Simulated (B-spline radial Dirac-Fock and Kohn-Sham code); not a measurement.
## Subshell cross sections of Bk⁶⁺, photon energy 598 eV

System: Bk⁶⁺, [Rn] 5f5.

The computed values come from a B-spline atomic structure program: a relativistic central-field model (Hartree-Slater potential of the initial state, Latter tail, multipole expansion of the photon field, Dirac-Fock thresholds). The asymmetry parameter β is from the dipole term alone. Kinetic energies are from the vacuum level. Open shells are spread statistically over j, without multiplet splitting.

| subshell | electrons | binding (eV) | kinetic (eV) | σ (kb) | β |
| --- | --- | --- | --- | --- | --- |
| 4f7/2 | 8 | 594.7 | 3.29 | ? | ? |
| 5s | 2 | 500.6 | 97.44 | 33.3 | 0.73 |
| 5p1/2 | 2 | 422.8 | 175.2 | 25.2 | -0.05 |
| 5p3/2 | 4 | 344.2 | 253.8 | 126 | 0.19 |
| 5d3/2 | 4 | 226.7 | 371.3 | 92.9 | -0.24 |
| 5d5/2 | 6 | 214.6 | 383.4 | 159 | 0.31 |
| 5f5/2 | 2.14 | 90.38 | 507.6 | 75.3 | 0.53 |
| 5f7/2 | 2.86 | 88.58 | 509.4 | 100 | 0.59 |
| 6s | 2 | 140.9 | 457.1 | 10.7 | 1.15 |
| 6p1/2 | 2 | 113.1 | 484.9 | 6.87 | 0.25 |
| 6p3/2 | 4 | 96.45 | 501.6 | 31.0 | 0.61 |

Question: What are σ and β for 4f7/2?

Answer: σ = 1330 kb, the largest of all subshells and 67 % of the total, and β = 1.22.
